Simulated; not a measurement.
C4Cl3CoO4Si (`[O+]#[C][Co-4]([C]#[O+])([C]#[O+])([C]#[O+])[Si](Cl)(Cl)Cl`). Total charge 0; spin multiplicity 1.

```xyz
13

O    -2.699   -1.148   -0.037
C    -1.738   -0.570    0.131
Co   -0.246    0.368    0.430
C    -0.960    1.435    1.677
O    -1.410    2.109    2.466
C     0.190    1.686   -0.696
O     0.455    2.542   -1.390
C     1.016   -0.320    1.493
O     1.805   -0.738    2.190
Si    0.662   -0.990   -1.156
Cl    0.585   -2.971   -0.631
Cl   -0.295   -0.837   -2.963
Cl    2.637   -0.567   -1.514
```

(1) List the harmonic frequencies (cm⁻¹, unscaled) at PBE0-D4/def2-TZVP. (An estimate is asked.)

(2) Is this a minimum?

(3) Give the ideal-gas thermochemistry at 298.15 K and 1 bar (rigid rotor, harmonic oscillator; point group C3v, symmetry number 3).

(4) Rotational constants (cm⁻¹)?

## Answers

(1) The program gave: 40, 51, 51, 87, 87, 95, 95, 106, 132, 132, 177, 197, 197, 306, 369, 387, 387, 433, 471, 491, 491, 515, 521, 521, 577, 577, 578, 598, 598, 2149, 2149, 2166, 2218.

(2) Yes, all 33 modes are real.

(3) Zero-point energy 107.4 kJ/mol; H(298) − E = 151.9 kJ/mol; entropy 546.1 J/(mol·K), of which translation 180.2, rotation 127.9, vibration 238.0; G(298) − E = -10.9 kJ/mol. Modes under 100 cm⁻¹ are hindered rotations or soft bends, so the harmonic entropy is rough.

(4) 0.01868, 0.01208, 0.01208.

Wall-clock times of runs on this molecule (13 atoms): PBE0-D4/def2-TZVP relaxation, 2.6 min; PBE0-D4/def2-TZVP vibrational analysis, 5.9 min. They ran on one NVIDIA H100 GPU, with 4 threads (processor not recorded). Some GPUs were shared, so the times are rough. The program was a development build.
